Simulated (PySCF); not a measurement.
**Cm⁵²⁺: ionisation energy**

Cm⁵²⁺ [Kr] 4d8 [4d3/2^4 4d5/2^4, M_J = 4] → Cm⁵³⁺ [Kr] 4d7 [4d3/2^4 4d5/2^3, M_J = 9/2], as a difference of total energies. All numbers are calculated (PySCF 2.14, the two-component X2C-1e Hamiltonian, in an uncontracted even-tempered set (16 s from 8 bohr⁻², ratio 2.8; 14 p from 10 bohr⁻², ratio 2.8; 9 d from 10 bohr⁻², ratio 2.8; 3 f from 44 bohr⁻², ratio 3)). Correlated levels: [Ar] 3d10 frozen; the 90 highest virtual spinors dropped. "Screened" scales the spin-orbit matrix elements by Boettger's factors to mimic the two-electron term; Breit and QED terms are absent.

| method | ionisation energy (eV) |
| --- | --- |
| GHF (spin-free) | 3152.8 |
| GMP2 (spin-free) | 3153.3 |
| GHF (screened spin-orbit) | 3124.4 |
| GMP2 (screened spin-orbit) | 3124.7 |

Breit and QED terms and the two-electron picture change are absent.

The spin-free rows relax to the high-spin LS determinant and lack the spin-orbit shift.

The labels give the starting determinants; with spin-orbit coupling the two ends relaxed to ⟨J²⟩ = 20.00, ⟨L²⟩ = 13.56, ⟨S²⟩ = 1.97 and ⟨J²⟩ = 24.75, ⟨L²⟩ = 16.67, ⟨S²⟩ = 2.64.

For comparison: 3125 ± 4 eV (theoretical estimate listed by NIST; NIST Atomic Spectra Database, ionization energies).
